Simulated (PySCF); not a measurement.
## Finite-field polarisability of C²⁺ (carbon, charge +2)

[He] 2s2, closed-shell 1S. Computed with PySCF 2.14 in dyall-av3z, with no relativity, point nucleus. Frozen: 1s2. Energy changes in a uniform field (μhartree):

```json
{"axis": "x", "F (au)": "0.0067", "HF": "-101.205", "MP2": "-95.367", "CCSD": "-85.804", "CCSD(T)": "-85.804"}
{"axis": "x", "F (au)": "0.0134", "HF": "-404.820", "MP2": "-381.480", "CCSD": "-343.257", "CCSD(T)": "-343.257"}
```

Task: Derive α along x at CCSD(T) from the two fields.

Result: With ΔE = −αF²/2 − γF⁴/24, α = −(16 ΔE(F) − ΔE(2F))/(6F²) = 3.823 bohr³.

Task: And the mean polarisability at each level?

Result: HF 4.509, MP2 4.249, CCSD 3.823, CCSD(T) 3.823 bohr³.
